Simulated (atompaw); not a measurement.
## Building the PAW (atompaw) potential for Tm (LDA (PW92), scalar-relativistic).

atompaw 4.2.0.5 input, output lines left out:

```
Tm 69
LDA-PW scalarrelativistic loggrid 2001 logderivrange -4 5 226
6 6 5 4 0 0
6 1 0
5 2 0
4 3 13
0 0 0
c
c
c
c
c
v
c
c
c
v
v
c
c
v
v
3
3.00 2.45 2.65 2.85
y
0.25
n
n
y
0.7
n
y
0.15
n
custom rrkj vanderbiltortho sinc
4 0.5 vpsmatchnc
3.00
3.00
2.45
2.15
3.00
3.00
0.95
0.95
```

All-electron outer shells of the reference configuration (LDA (PW92), scalar-relativistic, ld1.x):

```json
{"shell": "4d", "level (eV)": "-171.46", "outermost node (bohr)": "0.24", "outermost maximum (bohr)": "0.50"}
{"shell": "5s", "level (eV)": "-53.55", "outermost node (bohr)": "0.59", "outermost maximum (bohr)": "1.10"}
{"shell": "5p", "level (eV)": "-27.06", "outermost node (bohr)": "0.64", "outermost maximum (bohr)": "1.26"}
{"shell": "6s", "level (eV)": "-4.03", "outermost node (bohr)": "1.49", "outermost maximum (bohr)": "3.25"}
{"shell": "4f", "level (eV)": "-3.32", "outermost node (bohr)": "–", "outermost maximum (bohr)": "0.49"}
{"shell": "6p", "level (eV)": "-1.17", "outermost node (bohr)": "1.84", "outermost maximum (bohr)": "4.67"}
{"shell": "5d", "level (eV)": "-0.95", "outermost node (bohr)": "0.72", "outermost maximum (bohr)": "2.12"}
```

What the tests gave:

- Cutoffs needed: 230 Ry and over 300 Ry (the cutoffs (Ry, on a coarse ladder) from which the occupation-weighted sum of valence levels, in a spherical-Bessel basis at the reference potential, stays within 10 and 1 mRy of its value at 400 Ry)
- Ghost test: ghost states, extra bound levels that the all-electron valence spectrum of the same l lacks: s at -72.2 eV, d at -12.8 eV; a true bound ghost makes a file unfit for plane-wave use (spherical-Bessel basis up to 400 Ry, 20 bohr box)
- Lowest eigenvalue of the overlap operator: 0.12 (p channel)
- Overlap eigenvalues printed by atompaw (projector basis): 0.0899, 0.342, 0.571, 1.73, 35.6, 674, 1.94e+05, 9.02e+05
- Share of each valence orbital outside the PAW sphere: 6s 72 %, 5p 1 %, 6p 93 %, 5d 53 %, 4f 1 %

Generation and tests took about 47 s on one core of a shared server CPU.
